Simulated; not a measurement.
Results of a calculation; reference values are marked as such.
Question: All-electron atom: U41+ in [Kr] 4d10 4f5. Level of theory: Dirac Kohn-Sham, LB94 model potential, spin-unpolarised, spherical densities, finite nucleus; open shells fill j = l - 1/2 first; Fermi nuclear charge, rms radius 5.8571 fm (a radial shooting solver on a logarithmic mesh with Libxc functionals). Some entries of the table are withheld. Estimate them.

orbital,occ.,eigenvalue (eV),<r^2> (bohr^2)
1s1/2,2,-117691.3,0.0002614
2s1/2,2,-23372.99,0.003847
2p1/2,2,(1),(2)
2p3/2,4,(3),(4)
3s1/2,2,-7147.125,(5)
3p1/2,2,-6806.907,0.02212
3p3/2,4,-5910.943,0.02803
3d3/2,4,-5362.174,0.02101
3d5/2,6,-5179.829,0.02258
4s1/2,2,-2927.979,0.1069
4p1/2,2,-2774.258,0.1051
4p3/2,4,-2513.532,0.1270
4d3/2,4,(6),0.1212
4d5/2,6,(7),0.1275
4f5/2,5,-1908.754,0.1077
4f7/2,0,-1893.676,0.1102
5s1/2,0,-1581.397,0.3416
5p1/2,0,-1510.418,0.3485
5p3/2,0,-1408.473,0.4006

Answer: 
(1) 2p1/2 eigenvalue (eV): -22638.81
(2) 2p1/2 <r^2> (bohr^2): 0.002643
(3) 2p3/2 eigenvalue (eV): -18782.92
(4) 2p3/2 <r^2> (bohr^2): 0.003806
(5) 3s1/2 <r^2> (bohr^2): 0.02468
(6) 4d3/2 eigenvalue (eV): -2267.040
(7) 4d5/2 eigenvalue (eV): -2215.893

Timing: the calculation behind this took 0.25 s (wall time) on one thread (processor not recorded).
